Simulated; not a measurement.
Reactions of `CN([SiH3])[SiH2]F`.

Program: an electronic-structure code. Geometries: PBE0-D4/def2-TZVP. ΔE: electronic, gas phase. CCSD(T)/CBS is the MP2 limit (def2-TZVPP, def2-QZVPP) plus CCSD(T) − MP2 in def2-TZVPP, frozen cores. This one scheme is used for every species. DFT in def2-TZVPP. def2 core potentials past Kr. For I, Te outer-core shells are correlated without core-valence functions, which leaves a few kJ/mol of doubt a bond. One conformer a species, not always the lowest.

```csv
reaction,CCSD(T)/CBS(def2) (kJ/mol)
`CN([SiH3])[SiH2]F` + `F[Si](F)(Cl)I` → `CN([SiH3])[SiH2]Cl` + `F[Si](F)(F)I`,-10
`CN([SiH3])[SiH2]F` + `OB(O)[TeH]` → `C[Te]B(O)O` + `F[SiH2]N[SiH3]`,?
`CN([SiH3])[SiH2]F` + `N=C([SiH3])S` → `N=C([SiH3])S[SiH3]` + `CN[SiH2]F`,1
`CN([SiH3])[SiH2]F` → `CN[SiH3]` + `F[SiH]`,286
`CN([SiH3])[SiH2]F` → `C[SiH](F)[SiH2]N`,6
`CN([SiH3])[SiH2]F` + `O=CO` → `O=CO[SiH2]F` + `CN[SiH3]`,?
```

(1) Fill in the missing values. (Estimate.)

Largest T1 diagnostic: 0.016, for `O=CO`.

Answers

(1) The calculation gave: `CN([SiH3])[SiH2]F` + `OB(O)[TeH]` → `C[Te]B(O)O` + `F[SiH2]N[SiH3]`: -57.1 kJ/mol; `CN([SiH3])[SiH2]F` + `O=CO` → `O=CO[SiH2]F` + `CN[SiH3]`: -12.6 kJ/mol.

Wall-clock times of runs on species here: PBE0-D4/def2-TZVP vibrational analysis (13 runs), 3.7 s to 3.2 min each. They ran on 2 to 4 threads of various AMD EPYC and Arm Neoverse processors (where recorded), plus one NVIDIA H100 GPU for one of the runs. Some shared hosts and GPUs; development build.
